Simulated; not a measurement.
Isoelectronic series with 75 electrons, each ion in its NIST ground configuration. Calculated with a radial shooting solver on a logarithmic mesh with Libxc functionals: scalar-relativistic Kohn-Sham, PBE, spin-polarised, spherical densities, finite nucleus; open shells are filled with parallel spins first (spin-orbit coupling, left out, can overturn this in heavy ions); Fermi nuclear charge, rms radius of each element as measured or else 0.836 A^(1/3) + 0.57 fm. Total energies (hartree) and mean radii <r> (bohr) (* marks an orbital that is empty in some or all of the ions):

| ion | configuration | E (hartree) | 5d down* | 5d up | 4f down | 4f up |
|---|---|---|---|---|---|---|
| Re | [Xe] 4f14 5d5 6s2 | -16689.5699 | 2.043 | 1.897 | 0.5783 | 0.5827 |
| Ir2+ | [Xe] 4f14 5d7 | -17823.1548 | 1.634 | 1.616 | 0.5343 | 0.5361 |
| Au4+ | [Xe] 4f14 5d7 | -19003.5615 | 1.386 | 1.379 | 0.4971 | 0.4984 |
| Tl6+ | [Xe] 4f14 5d7 | -20231.2467 | 1.229 | 1.225 | 0.4657 | 0.4667 |
| Bi8+ | [Xe] 4f14 5d7 | -21507.0383 | 1.114 | 1.112 | 0.4388 | 0.4396 |
| At10+ | [Xe] 4f14 5d7 | -22831.9639 | 1.024 | 1.023 | 0.4153 | 0.4159 |
| Fr12+ | [Xe] 4f14 5d7 | -24206.6811 | 0.9511 | 0.9501 | 0.3945 | 0.3950 |
| Ac14+ | [Xe] 4f14 5d7 | -25633.1898 | 0.8896 | 0.8888 | 0.3759 | 0.3764 |
| Pa16+ | [Xe] 4f14 5d7 | -27112.1715 | 0.8368 | 0.8362 | 0.3592 | 0.3596 |

Time and hardware: 9 timed runs behind this needed 0.28 to 0.32 s of wall time each (median 0.29 s), on one thread (processor not recorded).
